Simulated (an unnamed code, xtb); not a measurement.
PBE against PBE0 for H6O3Si2 (SMILES O[Si](O)(O)[SiH3]), multiplicity 1. Each level is taken at its own relaxed geometries (xtb for GFN2-xTB; the unnamed code for the rest; where no basis is named, def2-TZVP; DFT functionals carry a dispersion term only where D3 is named).

The structure compared is the lowest at PBE0 among those that both levels reach and that pass the checks made (modes over 15 cm⁻¹, clear bonding, no singlet with degenerate open orbitals and, where defined, T1 under 0.022 for singlets or 0.03 for open shells and <S²> within 0.1 of the pure value). Its geometry at PBE0:

```xyz
11

O      0.0229    -1.5795     1.0418
Si    -0.1559    -0.5425    -0.2255
O      0.8099    -1.1655    -1.3941
O     -1.6846    -0.4692    -0.8014
Si     0.3863     1.6540     0.3719
H     -0.4574    -1.3876     1.8485
H      1.5466    -1.7021    -1.0963
H     -2.0077    -1.2251    -1.2976
H     -0.4632     2.1075     1.5090
H      1.8078     1.7196     0.8102
H      0.1953     2.5902    -0.7667
```
Charge 0, spin multiplicity 1.

```json
[
 {"quantity": "O[Si](O)(O)[SiH3] (Cs) above O[Si](O)(O)[SiH3] (C1) [another conformation, H–O–Si–Si torsions 60/180° against 56/96/165°] (kcal/mol)", "GFN2-xTB": "2.7", "PBE": "0.9", "PBE0": "1.0", "PBE − PBE0": "-0.2"},
 {"quantity": "mean O–H bond (Å)", "GFN2-xTB": "0.953", "PBE": "0.971", "PBE0": "0.959", "PBE − PBE0": "+0.012"},
 {"quantity": "mean O–Si bond (Å)", "GFN2-xTB": "1.633", "PBE": "1.659", "PBE0": "1.641", "PBE − PBE0": "+0.019"},
 {"quantity": "mean Si–H bond (Å)", "GFN2-xTB": "1.469", "PBE": "1.497", "PBE0": "1.488", "PBE − PBE0": "+0.009"},
 {"quantity": "mean Si–Si bond (Å)", "GFN2-xTB": "2.284", "PBE": "2.349", "PBE0": "2.340", "PBE − PBE0": "+0.009"},
 {"quantity": "highest mode (cm⁻¹)", "GFN2-xTB": "3710", "PBE": "3760", "PBE0": "3924", "PBE − PBE0": "-164"},
 {"quantity": "harmonic zero-point energy (kcal/mol)", "GFN2-xTB": "40.72", "PBE": "41.21", "PBE0": "42.71", "PBE − PBE0": "-1.50"}
]
```

Energy differences are electronic, without zero-point terms. The ab initio and DFT runs are restricted. Only some starts were tried; other isomers or loose complexes may lie lower. Modes are matched by rank, not by symmetry. 

PBE0 is itself an approximate functional, so these are differences between two approximations. Differences are taken before rounding.
Bonds are judged by distance (1.2 times the sum of covalent radii, 1.32 for bridging hydrogen, 1.5 where pieces are held stiffly; atoms across a flat four-ring of two O, N, S or halogen bridges, and doubly bridged s-block atoms, are not joined).
